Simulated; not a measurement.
Problem. Coulomb parameter of the 3d shell of the iron ion Fe3+ in the model configuration [Ar] 3d4 4p1, as a second difference U = [E(n + 1) + E(n - 1) - 2 E(n)] / (1)^2 with all orbitals relaxed. "Bare": the charge of the atom changes with n. "Screened": the 4p shell takes up the change at fixed total charge, which measures U(3d,3d) + U(4p,4p) - 2 U(3d,4p). Calculated with a radial shooting solver on a logarithmic mesh with Libxc functionals: Dirac Kohn-Sham, PBEsol, spin-unpolarised, spherical densities, finite nucleus; open shells are shared between the two j in proportion to 2j + 1; Fermi nuclear charge, rms radius 3.7377 fm. Estimate both.

Solution. U(bare) = 19.919 eV, U(screened by 4p) = 5.965 eV.

Run times: 5 timed runs behind this needed 0.08 to 0.1 s of wall time each (median 0.09 s), on one thread (processor not recorded).
